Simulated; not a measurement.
Values are calculated unless marked as measured or tabulated.
Th, 90 electrons, occupied as [Rn] 6d2 7s2. Code: a radial shooting solver on a logarithmic mesh with Libxc functionals. Model: Dirac Kohn-Sham, BLYP, spin-unpolarised, spherical densities, point nucleus; open shells are shared between the two j in proportion to 2j + 1.

Unscreened Slater integrals over Kohn-Sham orbitals (hartree). Large and small components are both included.

\begin{tabular}{lr}
integral & value \\ \hline
F0(6d5/2,6d5/2) & 0.27979 \\
F2(6d5/2,6d5/2) & 0.14351 \\
F4(6d5/2,6d5/2) & 0.093996 \\
F0(6d5/2,6d3/2) & 0.28758 \\
F2(6d5/2,6d3/2) & 0.14760 \\
G2(6d5/2,6d3/2) & 0.14727 \\
G4(6d5/2,6d3/2) & 0.096629 \\
F0(6d5/2,7s1/2) & 0.24195 \\
G2(6d5/2,7s1/2) & 0.096593 \\
F0(6d5/2,6p3/2) & 0.33710 \\
F2(6d5/2,6p3/2) & 0.15146 \\
G1(6d5/2,6p3/2) & 0.16003 \\
G3(6d5/2,6p3/2) & 0.099720 \\
F0(6d3/2,6d3/2) & 0.29608 \\
F2(6d3/2,6d3/2) & 0.15264 \\
F0(6d3/2,7s1/2) & 0.24639 \\
G2(6d3/2,7s1/2) & 0.091250 \\
F0(6d3/2,6p3/2) & 0.35140 \\
F2(6d3/2,6p3/2) & 0.16382 \\
G1(6d3/2,6p3/2) & 0.18134 \\
G3(6d3/2,6p3/2) & 0.11275 \\
F0(7s1/2,7s1/2) & 0.22079 \\
F0(7s1/2,6p3/2) & 0.27082 \\
G1(7s1/2,6p3/2) & 0.029839 \\
F0(6p3/2,6p3/2) & 0.46231 \\
F2(6p3/2,6p3/2) & 0.25231 \\
\end{tabular}

The calculation behind this took 0.19 s of wall time on one thread of Arm Neoverse V2. The host was shared, so the time is rough.
